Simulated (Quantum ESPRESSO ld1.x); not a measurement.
The mean radii <r> (bohr) of the occupied orbitals of an atom or ion are listed with their occupations. Calculated with ld1.x of Quantum ESPRESSO 7.5: scalar-relativistic Kohn-Sham, LDA (Slater exchange, Perdew-Zunger correlation), spin-polarised, spherical densities, point nucleus.

| orbital | occ. | <r> |
|---|---|---|
| 1s down | 1 | 0.01197 |
| 1s up | 1 | 0.01197 |
| 2s up | 1 | 0.05023 |
| 2s down | 1 | 0.05023 |
| 2p up | 3 | 0.04812 |
| 2p down | 3 | 0.04812 |
| 3s up | 1 | 0.1300 |
| 3s down | 1 | 0.1300 |
| 3p up | 3 | 0.1364 |
| 3p down | 3 | 0.1364 |
| 3d up | 5 | 0.1247 |
| 3d down | 5 | 0.1247 |
| 4s up | 1 | 0.2791 |
| 4s down | 1 | 0.2792 |
| 4p up | 3 | 0.3050 |
| 4p down | 3 | 0.3049 |
| 4d up | 5 | 0.3151 |
| 4d down | 5 | 0.3150 |
| 4f up | 7 | 0.3047 |
| 4f down | 7 | 0.3046 |
| 5s up | 1 | 0.5654 |
| 5s down | 1 | 0.5646 |
| 5p up | 3 | 0.6418 |
| 5p down | 3 | 0.6408 |
| 5d up | 5 | 0.7377 |
| 5d down | 5 | 0.7370 |
| 6s up | 1 | 1.206 |
| 6s down | 1 | 1.211 |
| 6p up | 3 | 1.477 |
| 6p down | 3 | 1.489 |
| 5f up | 7 | 0.9961 |
| 5f down | 2 | 1.004 |
| 6d up | 1 | 2.027 |

Name the element and its charge. Open shells, if any, are filled with parallel spins first.

Answer. Z = 100, fermium, charge +4: Fm4+ in [Rn] 5f9 6d1. The 1s radius gives Z: for a bare nucleus <r> = (2 gamma + 1)/(2Z) with gamma = sqrt(1 - (Z/c)^2), 0.01184 bohr for Z = 100, and screening makes it slightly larger (0.01197 here). The occupations add up to 96, and the charge is Z minus that.

The run behind this took 1.2 s of wall time on one thread of Intel Xeon at 2.6 GHz. The host was shared, so the time is rough.
